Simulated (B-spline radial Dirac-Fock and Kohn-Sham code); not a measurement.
**Hs¹³⁺: N6-O45O45 lines in intermediate coupling**

System: Hs¹³⁺, [Rn] 5f9 (tabulated as the ground configuration, which this calculation does not bear out).

Method: relaxed Dirac-Fock hole states (ΔSCF) with Breit and QED corrections and a finite nucleus. Computed with a radial atomic solver. The two-hole levels come from diagonalising the Coulomb interaction among the jj configurations; intensities are independent-particle Coulomb rates. Kinetic energies are from the vacuum level. Electron correlation is not included. Open outer shells are spectators and are not coupled to the holes.

```
kinetic energy (eV)  J  leading jj holes (weight)  leading LS term (weight)
              99.89  0                O4O4 (0.99)                ³P0 (0.50)
              107.1  2                O4O4 (1.00)                ³F2 (0.61)
              129.3  4                O4O5 (0.99)                ¹G4 (0.86)
              129.9  1                O4O5 (1.00)                ³P1 (1.00)
              131.1  2                O4O5 (1.00)                ³P2 (0.51)
              133.8  3                O4O5 (1.00)                ³F3 (1.00)
              150.0  0                O5O5 (0.99)                ¹S0 (0.50)
              155.8  2                O5O5 (1.00)                ¹D2 (0.49)
              158.4  4                O5O5 (0.99)                ³F4 (0.86)
```

The intensity is shared as follows: 129.3 eV 49.8 %, 107.1 eV 21.0 %, 133.8 eV 10.1 %, 155.8 eV 8.7 %, 158.4 eV 5.8 %, 131.1 eV 3.7 %, 129.9 eV 0.8 %, 150.0 eV 0.1 %, 99.89 eV 0.0 %.

The strongest line, by its leading LS label ¹G4, lies at 129.3 eV. The mean weight of the leading component is 1.00 in jj and 0.70 in LS coupling, so jj labels describe these levels better.
